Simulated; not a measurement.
`CB(O)[SiH3]` + CH₃NH₂ → `CNB(C)[SiH3]` + H₂O  (ligand exchange at a B–O bond)

Program: an electronic-structure code. Geometries: PBE0-D4/def2-TZVP. ΔE: electronic, gas phase. CCSD(T)/CBS is the MP2 limit (def2-TZVPP, def2-QZVPP) plus CCSD(T) − MP2 in def2-TZVPP, frozen cores. This one scheme is used for every species. DFT in def2-TZVPP. HSE06 is defined as in plane-wave codes. Each species was taken in one conformer, which may not be the lowest.

```
             level  ΔE (kJ/mol)
        r2SCAN0-D4         -7.8
          HSE06-D4        -11.1
               PBE         -6.0
  CCSD(T)/def2-SVP         -3.3
     HF/def2-TZVPP          9.5
   CCSD/def2-TZVPP         -7.7
CCSD(T)/def2-TZVPP        -10.5
SCS-MP2/def2-QZVPP        -10.5
```

(1) What does CCSD(T)/CBS give? (Estimate.)

Largest T1 diagnostic among the species: 0.013.

Answers

(1) The calculation gave: -13.3 kJ/mol. The listed levels differ from it by 5.5, 2.2, 7.3, 10.0, 22.8, 5.6, 2.8, 2.8 kJ/mol.

The D4 term adds −8.3 kJ/mol with B3LYP and −4.9 kJ/mol with PBE0; it sums over pairs of atoms, weighted by their polarisabilities, and B3LYP, whose exchange is more repulsive, gets the larger term. At CCSD(T), def2-SVP lies +10.0 kJ/mol from the extrapolated value and def2-TZVPP +2.8 kJ/mol. Leaving LDA and LC-ωPBE aside and taking each functional with its dispersion term where it has one, the values, not all of them listed here, spread over 11.4 kJ/mol, from revPBE-D4 to B97M-V. LDA lies −10.1 kJ/mol from PBE without D4.

B3LYP here is the variant with VWN-RPA as its local correlation; programs differ in this.

CCSD(T)/CBS has its own doubt, a few kJ/mol and more with outer-core shells, so smaller differences from it don't rank the levels.

Wall-clock times of runs on species here (3 to 15 atoms): CCSD(T)/def2-QZVPP single point, 1.4 s on 2 threads; CCSD(T)/def2-SVP single point (4 runs), 0.15 to 9.5 s each on 2 to 4 threads; B97M-V/def2-TZVPP single point (4 runs), 0.55 to 13 s each on 2 to 4 threads; CCSD(T)/def2-TZVPP single point (4 runs), 0.3 s to 17 min each on 2 to 4 threads. The processor was Intel Xeon Platinum 8259CL (where recorded). Some hosts were shared, and the program was a development build.
